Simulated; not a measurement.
Correlation energies from several functionals, in hartree. Species: Po4+ [Hg]; Mc [Rn] 5f14 6d10 7s2 7p3; No9+ [Rn] 5f7; Fr [Rn] 7s1. Method: non-relativistic Kohn-Sham, PBE, spin-polarised, spherical densities, point nucleus; computed with a radial shooting solver on a logarithmic mesh with Libxc functionals. Every spin shell is full or empty, so the densities are truly spherical. Functionals are evaluated on that one density, not self-consistently.

[
 {"functional": "PW92", "Po4+": "-8.5828", "Mc": "-12.518", "No9+": "-10.362", "Fr": "-9.0781"},
 {"functional": "VWN5", "Po4+": "-8.6174", "Mc": "-12.566", "No9+": "-10.402", "Fr": "-9.1140"},
 {"functional": "PZ", "Po4+": "-8.5912", "Mc": "-12.535", "No9+": "-10.368", "Fr": "-9.0887"},
 {"functional": "Wigner", "Po4+": "-4.3599", "Mc": "-6.1785", "No9+": "-5.0175", "Fr": "-4.6666"},
 {"functional": "PBE", "Po4+": "-5.0423", "Mc": "-7.6186", "No9+": "-6.1373", "Fr": "-5.3686"},
 {"functional": "PBEsol", "Po4+": "-5.6392", "Mc": "-8.4608", "No9+": "-6.8444", "Fr": "-6.0040"},
 {"functional": "LYP", "Po4+": "-4.4368", "Mc": "-6.3906", "No9+": "-5.2417", "Fr": "-4.7038"},
 {"functional": "P86", "Po4+": "-5.6637", "Mc": "-8.5161", "No9+": "-6.8887", "Fr": "-6.0369"},
 {"functional": "PW91", "Po4+": "-5.4138", "Mc": "-8.1368", "No9+": "-6.5892", "Fr": "-5.7561"},
 {"functional": "AM05", "Po4+": "-8.0977", "Mc": "-11.885", "No9+": "-9.8156", "Fr": "-8.5643"},
 {"functional": "OP (B88)", "Po4+": "-4.3593", "Mc": "-6.3060", "No9+": "-5.1797", "Fr": "-4.6133"},
 {"functional": "SCAN", "Po4+": "-5.0656", "Mc": "-7.6690", "No9+": "-6.1851", "Fr": "-5.3982"},
 {"functional": "Tao-Mo", "Po4+": "-4.9347", "Mc": "-7.4853", "No9+": "-6.0264", "Fr": "-5.2494"}
]

Timing: 4 timed runs behind this took 0.41 to 0.55 s of wall time each, on one thread (processor not recorded).
